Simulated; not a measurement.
Species: Cn14+. Configuration: [Xe] 4f14 5d10 5f14 6s1 6p5 (not the ground configuration). Method: scalar-relativistic Kohn-Sham, BLYP, spin-polarised, spherical densities, finite nucleus; open shells are filled with parallel spins first (spin-orbit coupling, left out, can overturn this in heavy ions); Fermi nuclear charge, rms radius 6.07 fm (estimated from 0.836 A^(1/3) + 0.57 fm); computed with a radial shooting solver on a logarithmic mesh with Libxc functionals.

Radial electron density D(r) = 4 pi r^2 rho(r):

r (bohr),D(r) (e/bohr),spin D(r)
0.001598,103.0,0.0360
0.001845,115.0,0.0391
0.002114,126.6,0.0416
0.002442,138.7,0.0437
0.002797,149.6,0.0449
0.00323,159.9,0.0451
0.003731,168.3,0.0439
0.004274,174.0,0.0414
0.004936,177.1,0.0374
0.005701,176.7,0.0325
0.006531,173.4,0.0278
0.007543,167.2,0.0240
0.008711,159.5,0.0233
0.009981,152.6,0.0275
0.01153,148.1,0.0390
0.01331,148.8,0.0591
0.01525,156.0,0.0850
0.01761,170.9,0.116
0.02034,191.3,0.143
0.0233,211.7,0.155
0.02691,228.6,0.145
0.03108,234.9,0.107
0.03561,228.8,0.0546
0.04113,212.2,0.00621
0.04712,194.7,-0.00185
0.05441,185.2,0.0532
0.06284,192.0,0.161
0.072,210.7,0.257
0.08315,229.9,0.273
0.09603,232.2,0.169
0.11,212.9,0.0304
0.1271,181.4,-0.00345
0.1467,160.7,0.167
0.1681,162.6,0.403
0.1942,177.5,0.469
0.2242,180.3,0.250
0.2569,158.0,0.0419
0.2967,117.7,0.204
0.3426,84.54,0.705
0.3925,72.87,0.965
0.4533,74.74,0.624
0.5236,75.26,0.0829
0.5998,66.95,0.194
0.6927,51.98,1.23
0.7936,37.81,2.46
0.9166,25.73,3.10
1.059,16.39,2.72
1.213,9.533,1.81
1.401,4.436,0.884
1.617,1.600,0.316
1.853,0.4630,0.0885
2.14,0.08895,0.0162
2.472,0.01128,0.00195
2.832,0.001015,0.000166

D(r) has 5 maxima, at r = 0.00522, 0.0311, 0.0908, 0.212, 0.495 bohr, and minima at 0.0122, 0.0553, 0.155, 0.405 bohr, inside which lie 1.77, 10.50, 30.39, 62.72 electrons.

Cost: the run behind this took 0.45 s on one thread (processor not recorded).
